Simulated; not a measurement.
PBE against PBE0 for TiBr3, multiplicity 2. Each level is taken at its own relaxed geometries (where no basis is named, def2-TZVP; DFT functionals carry a dispersion term only where D3 is named).

The structure compared is the lowest at PBE0 among those that both levels reach and that pass the checks made (modes over 15 cm⁻¹, clear bonding, no singlet with degenerate open orbitals and, where defined, T1 under 0.022 for singlets or 0.03 for open shells and <S²> within 0.1 of the pure value). Its geometry at PBE0:

```xyz
4

Ti     0.0000     0.0000     0.0002
Br    -2.0523    -1.1257     0.0887
Br     0.2282     1.9161    -1.3278
Br     1.8241    -0.7904     1.2390
```
Charge 0, spin multiplicity 2.

| quantity | PBE | PBE0 | PBE − PBE0 |
|---|---|---|---|
| mean Br–Ti bond (Å) | 2.350 | 2.342 | +0.007 |
| highest mode (cm⁻¹) | 389 | 399 | -11 |
| harmonic zero-point energy (kcal/mol) | 1.68 | 1.74 | -0.06 |

The ab initio and DFT runs are unrestricted. Only some starts were tried; other isomers or loose complexes may lie lower. Modes are matched by rank, not by symmetry. 

PBE0 is itself an approximate functional, so these are differences between two approximations. Differences are taken before rounding.
Like structures have the same bonds, angles within 12° and torsions within 30°; open shells and d-metal species must also agree within 0.045 Å and 12 % in the top mode, and such a diatomic may not be both longer by over 0.015 Å and stiffer by over 3 % at one level, to screen out the grossest mismatches of electronic state.
The multiplicity was held at 2; other spin states were not compared, and one may lie lower.
Bonds are judged by distance (1.2 times the sum of covalent radii, 1.32 for bridging hydrogen, 1.5 where pieces are held stiffly; atoms across a flat four-ring of two O, N, S or halogen bridges, and doubly bridged s-block atoms, are not joined).
